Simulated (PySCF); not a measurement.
Isomers of C3H10OSi2.

All values: CAM-B3LYP/def2-SVPD (PySCF) at GFN2-xTB geometries, gas phase, one conformer each. Core orbitals are frozen in the response; Δα² is half the sum of the squared differences of the principal polarisabilities.

Task: Rank by mean static polarisability, lowest first.
A. `[CH3:1][Si@@H:2]1[CH2:3][CH2:4][SiH2:5][O:6]1` with C1–Si2–C3–C4 -142°, Si2–C3–C4–Si5 30°, C3–C4–Si5–O6 -23°, C4–Si5–O6–Si2 6°
B. `[CH2:1]=[CH:2][Si@@H:3]([CH3:4])[O:5][SiH3:6]` with C1–C2–Si3–C4 -116°, C2–Si3–O5–Si6 -21°
C. `[SiH3:1][SiH2:2][CH:3]1[CH2:4][O:5][CH2:6]1` with Si1–Si2–C3–C4 -47°, Si2–C3–C4–O5 104°, C3–C4–O5–C6 11°, C4–O5–C6–C3 -11°, Si2–C3–C6–O5 -104°
D. `[SiH3:1][O:2][SiH:3]1[CH2:4][CH2:5][CH2:6]1` with Si1–O2–Si3–C4 62°, O2–Si3–C4–C5 -126°, Si3–C4–C5–C6 13°, C4–C5–C6–Si3 -13°, O2–Si3–C6–C5 126°

Result: A (12.52 Å³), D (12.76 Å³), B (13.22 Å³), C (13.72 Å³).

Task: Rank by HOMO energy, lowest first.
A. `[CH3:1][O:2][SiH:3]1[CH2:4][SiH2:5][CH2:6]1` with C1–O2–Si3–C4 -76°
B. `[CH2:1]=[CH:2][Si@@H:3]([CH3:4])[O:5][SiH3:6]` with C1–C2–Si3–C4 -116°, C2–Si3–O5–Si6 -21°
C. `[CH3:1][Si@@H:2]1[CH2:3][CH2:4][SiH2:5][O:6]1` with C1–Si2–C3–C4 -142°, Si2–C3–C4–Si5 30°, C3–C4–Si5–O6 -23°, C4–Si5–O6–Si2 6°
D. `[SiH3:1][SiH2:2][CH:3]1[CH2:4][O:5][CH2:6]1` with Si1–Si2–C3–C4 -47°, Si2–C3–C4–O5 104°, C3–C4–O5–C6 11°, C4–O5–C6–C3 -11°, Si2–C3–C6–O5 -104°
E. `[CH3:1][SiH2:2][CH2:3][C:4](=[O:5])[SiH3:6]` with C1–Si2–C3–C4 65°, Si2–C3–C4–O5 -88°

Result: C (-9.33 eV), B (-9.19 eV), A (-8.94 eV), D (-8.67 eV), E (-8.25 eV).

All values together:

| SMILES | μ (D) | HOMO (eV) | LUMO (eV) | α (Å³) | Δα (Å³) |
| --- | --- | --- | --- | --- | --- |
| C=C[Si@@H](C)O[SiH3] | 0.77 | -9.19 | 0.76 | 13.22 | 2.96 |
| [SiH3]O[SiH]1CCC1 | 0.44 | -8.95 | 0.92 | 12.76 | 2.61 |
| O[Si@H]1CCC[SiH2]1 | 1.67 | -8.66 | 0.56 | 13.34 | 2.64 |
| C[SiH2]CC(=O)[SiH3] | 2.34 | -8.25 | -0.13 | 13.75 | 3.23 |
| CO[SiH]1C[SiH2]C1 | 1.21 | -8.94 | 0.98 | 13.20 | 3.94 |
| C[Si@@H]1CC[SiH2]O1 | 1.53 | -9.33 | 1.16 | 12.52 | 2.38 |
| [SiH3][SiH2]C1COC1 | 1.70 | -8.67 | 0.90 | 13.72 | 2.14 |

Conformers: `[CH2:1]=[CH:2][Si@@H:3]([CH3:4])[O:5][SiH3:6]` with C1–C2–Si3–C4 -116°, C2–Si3–O5–Si6 -21°; `[SiH3:1][O:2][SiH:3]1[CH2:4][CH2:5][CH2:6]1` with Si1–O2–Si3–C4 62°, O2–Si3–C4–C5 -126°, Si3–C4–C5–C6 13°, C4–C5–C6–Si3 -13°, O2–Si3–C6–C5 126°; `[OH:1][Si@H:2]1[CH2:3][CH2:4][CH2:5][SiH2:6]1` with H–O1–Si2–C3 58°, O1–Si2–C3–C4 142°, Si2–C3–C4–C5 -52°, C3–C4–C5–Si6 52°, C4–C5–Si6–Si2 -25°; `[CH3:1][SiH2:2][CH2:3][C:4](=[O:5])[SiH3:6]` with C1–Si2–C3–C4 65°, Si2–C3–C4–O5 -88°; `[CH3:1][O:2][SiH:3]1[CH2:4][SiH2:5][CH2:6]1` with C1–O2–Si3–C4 -76°; `[CH3:1][Si@@H:2]1[CH2:3][CH2:4][SiH2:5][O:6]1` with C1–Si2–C3–C4 -142°, Si2–C3–C4–Si5 30°, C3–C4–Si5–O6 -23°, C4–Si5–O6–Si2 6°; `[SiH3:1][SiH2:2][CH:3]1[CH2:4][O:5][CH2:6]1` with Si1–Si2–C3–C4 -47°, Si2–C3–C4–O5 104°, C3–C4–O5–C6 11°, C4–O5–C6–C3 -11°, Si2–C3–C6–O5 -104°.

Time and hardware: 7 timed runs behind this (TDDFT CAM-B3LYP/def2-SVPD; inputs of 16 atoms) took 46 to 93 s of wall time each (median 54 s), on one thread of various Arm Neoverse processors (where recorded). Some hosts were shared with other jobs, which can slow a run.
